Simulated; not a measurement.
Consider the redistribution: `C[SiH]1CO1` + `OC(S)=[Se]` → `C[Si]1(S)CO1` + `OC=[Se]`.

Isolated molecules relaxed with PBE0-D4/def2-TZVP; ΔE leaves out vibrations. CCSD(T)/CBS is the MP2 limit (def2-TZVPP, def2-QZVPP) plus CCSD(T) − MP2 in def2-TZVPP, frozen cores. DFT in def2-TZVPP. For Se outer-core shells are correlated without core-valence functions, which leaves a few kJ/mol of doubt a bond. Scalar relativity is left out up to krypton. Each species was taken in one conformer, which may not be the lowest.

`C[SiH]1CO1`:

```xyz
10

C    -0.452   -0.177   -1.497
Si    0.417   -0.434    0.117
C     0.261    0.677    1.530
O    -0.512   -0.582    1.486
H     0.241    0.192   -2.258
H    -1.263    0.545   -1.383
H    -0.874   -1.118   -1.858
H     1.572   -1.358    0.021
H     0.987    0.696    2.341
H    -0.376    1.560    1.502
```

`OC(S)=[Se]`:

Z-matrix (Å, degrees):
```
C
S 1 1.735
Se 1 1.783 2 127.2
O 1 1.327 2 109.2 3 180.0
H 2 1.340 1 94.4 3 -0.0
H 4 0.970 1 107.0 2 180.0
```

`C[Si]1(S)CO1`:

Z-matrix (Å, degrees):
```
C
Si 1 1.848
H 1 1.093 2 110.4
H 1 1.092 2 111.0 3 120.0
H 1 1.091 2 109.7 3 -119.7
S 2 2.118 1 108.9 3 -61.3
C 2 1.801 1 125.0 3 138.5
O 2 1.652 1 119.1 3 77.8
H 6 1.344 2 93.6 1 178.0
H 7 1.089 2 122.2 1 160.1
H 7 1.089 2 123.1 1 -3.2
```

`OC=[Se]`:

Cartesian coordinates in Å:
```
O -0.360 0.949 -0.094
C 0.007 -0.323 -0.012
Se -1.024 -1.669 -0.457
H 0.357 1.524 0.200
H 1.020 -0.481 0.362
```

| level | ΔE (kJ/mol) | difference from CCSD(T)/CBS |
| --- | --- | --- |
| r2SCAN-D4 | -64.9 | 7.6 |
| PBE0-D4 | -66.7 | 5.8 |
| ωB97X-V | -68.0 | 4.5 |
| ωB97M-V | -69.1 | 3.4 |
| B2PLYP | -67.3 | 5.2 |
| PBE | -62.4 | 10.1 |
| r2SCAN | -64.4 | 8.1 |
| HF/def2-QZVPP | -73.0 | -0.5 |
| HF/CBS(def2) | -73.0 | -0.5 |
| CCSD/CBS(def2) | -73.9 | -1.4 |
| CCSD(T)/CBS | -72.5 | 0 |

Largest T1 diagnostic among the species: 0.017.

From PBE to PBE0 (25 % exact exchange), in def2-TZVPP and without D4, ΔE moves by −3.6 kJ/mol.

CCSD(T)/CBS has its own doubt, a few kJ/mol and more with outer-core shells, so smaller differences from it don't rank the levels.

Wall times of runs on species here (5 to 11 atoms): PBE0-D4/def2-TZVPP single point (4 runs), 1.6 to 3.1 s each on 2 to 4 threads; wB97X-V/def2-TZVPP single point (4 runs), 4.5 to 9 s each on 2 to 4 threads; B97M-V/def2-TZVPP single point (3 runs), 6 to 12 s each on 2 threads; MP2/def2-QZVPP single point (4 runs), 9 to 26 s each on 2 to 4 threads; PBE0-D4/def2-TZVP relaxation (4 runs), 13 to 31 s each on 2 to 4 threads; PBE0-D4/def2-TZVP vibrational analysis (3 runs), 39 s to 2.3 min each on 2 threads. The processor was Arm Neoverse V2. The hosts were shared with other jobs. The program was a development build.
